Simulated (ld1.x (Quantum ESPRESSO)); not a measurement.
Logarithmic derivatives: H (Z = 1), RRKJ

ld1.x (Quantum ESPRESSO) 7.5 input, shortened:

```
&input
   title='H', zed=1., rel=1, dft='PBE', iswitch=3,
   config='1s1 2p-2'
 /
 &inputp
   pseudotype=2, tm=.false., rho0=0.01, lloc=1,
   nlcc=.false.
 /
2
1S  1  0   1.00   0.00  1.15  1.15  0.0
2P  2  1  -2.00  -0.05  1.25  1.25  0.0
 &test
   configts(1)='1s1'
 /
```

The phase is arctan(r·u′/u) with u = r·R(r), unwrapped; energies in Ry, scanned from -2 to 5 Ry. A pole is an energy at which the radial function vanishes at the test radius. The pseudo phase is shifted by a multiple of π to meet the all-electron one at the reference energy, and phase errors are pseudo minus all-electron; the curves can meet again beyond the range given. Levels narrower than the energy grid can be missing from the lists of poles.

| channel | radius (bohr) | reference energy (Ry) | poles, all-electron | poles, pseudo | unbroken range about the reference energy with phases within 0.05 rad | phase error 1 Ry above the reference energy (rad) |
| --- | --- | --- | --- | --- | --- | --- |
| s | 1.36 | -0.48 | 2.10 | 2.17 | the whole range | +0.003 |
| p | 1.36 | -0.05 | none | none | the whole range | +0.000 |

Phases in the s channel:

```json
{"E (Ry)": "-2.00", "all-electron": "0.859", "pseudo": "0.861"}
{"E (Ry)": "-1.52", "all-electron": "0.675", "pseudo": "0.677"}
{"E (Ry)": "-1.04", "all-electron": "0.353", "pseudo": "0.354"}
{"E (Ry)": "-0.56", "all-electron": "-0.178", "pseudo": "-0.177"}
{"E (Ry)": "-0.08", "all-electron": "-0.741", "pseudo": "-0.740"}
{"E (Ry)": "0.40", "all-electron": "-1.106", "pseudo": "-1.103"}
{"E (Ry)": "0.88", "all-electron": "-1.315", "pseudo": "-1.310"}
{"E (Ry)": "1.36", "all-electron": "-1.444", "pseudo": "-1.437"}
{"E (Ry)": "1.84", "all-electron": "-1.533", "pseudo": "-1.524"}
{"E (Ry)": "2.32", "all-electron": "-1.600", "pseudo": "-1.589"}
{"E (Ry)": "2.80", "all-electron": "-1.655", "pseudo": "-1.641"}
{"E (Ry)": "3.28", "all-electron": "-1.704", "pseudo": "-1.686"}
{"E (Ry)": "3.76", "all-electron": "-1.750", "pseudo": "-1.727"}
{"E (Ry)": "4.24", "all-electron": "-1.797", "pseudo": "-1.767"}
{"E (Ry)": "4.72", "all-electron": "-1.846", "pseudo": "-1.807"}
```

Cost: the calculation behind this took 0.27 s (wall time) on one thread (processor not recorded).
